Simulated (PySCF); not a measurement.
The PySCF input:
```python
from pyscf import gto, scf, dft

mol = gto.M(
    atom='''
Ge   -0.00024667   -0.00711576    0.53700100
Cl    1.14203502    1.43906514   -0.48590803
Cl   -1.14157070   -1.42567077   -0.52491738
''',
    basis='6-31g',
    charge=1,
    spin=1,
    verbose=4,
    symmetry=True,
)

mf = dft.UKS(mol)
mf.xc = 'tpss'
mf.kernel()
mf.analyze()
```

Give the <S^2> at the level TPSS/6-31G (PySCF).

0.754

Estimate the HOMO energy that TPSS/6-31G returns for this input.

-13.86 eV

Estimate the number of basis functions that TPSS/6-31G returns for this input.

53

What is the computed nuclear repulsion energy (TPSS/6-31G)?

314.8987 Eh

These values belong to the state on which the SCF converged, which isn't shown to be the lowest.
